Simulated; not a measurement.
## Which method gave which barrier?

Saddle point of C3H12Si, singlet (C₃H₁₀Si (C[SiH](C)C) + H₂ → C₂H₈Si (C[SiH2]C) + CH₄; bonds formed: Si1–H7, C2–H6; bonds broken: Si1–C2, H6–H7), PBE0-D4/def2-TZVP structure:

```xyz
16
angstrom
Si 0.0184 -0.0082 -0.3043
C -1.0639 1.0449 1.2893
C -0.5919 -1.7012 -0.8035
C 1.7440 0.5751 -0.7162
H -0.8347 0.8995 -1.1770
H -0.1187 0.0708 1.3387
H 0.6624 -0.7247 1.1512
H -0.7862 2.0557 0.9920
H -2.0706 0.8055 0.9478
H -1.0376 0.9791 2.3858
H 0.1552 -2.4743 -0.6166
H -1.4893 -1.9560 -0.2321
H -0.8659 -1.6979 -1.8626
H 2.0030 1.4374 -0.0953
H 1.7875 0.8963 -1.7606
H 2.4883 -0.2020 -0.5366
```

Computed with an electronic-structure code (basis: def2-TZVPP, with def2-QZVPP for the basis limit); correlated methods freeze the cores. Extrapolation: Hartree–Fock as exp(−7.88 √X), correlation as X^−2.97. Four methods, as single points on the PBE0-D4 structures, gave these electronic barriers from the start structure: 53.65, 65.80, 71.95, 86.49 kcal/mol.

**Question.** The methods were, in alphabetical order, HF, MP2, PBE0-D4, SPW92. Which gave which? (A judgement: the text doesn't fix the answer.)

**Answer.** By the calculation: SPW92 53.65; PBE0-D4 65.80; MP2 71.95; HF 86.49 kcal/mol. For comparison, CCSD(T) at an estimated basis limit (MP2 extrapolated from triple and quadruple zeta, plus CCSD(T) − MP2 in triple zeta) gives 71.61 kcal/mol.

T1 diagnostic: at most 0.011.

For scale, one of the runs: CCSD(T)/def2-TZVPP, 303 basis functions, launched by `dft run in.yaml --threads 8 --pin off --events-out ev --progress --plain --max-ram 19148MiB`. Time: 2.7 min of wall clock on 8 CPU threads of an Arm Neoverse V1; the host was shared. Peak host memory: 11 GiB.
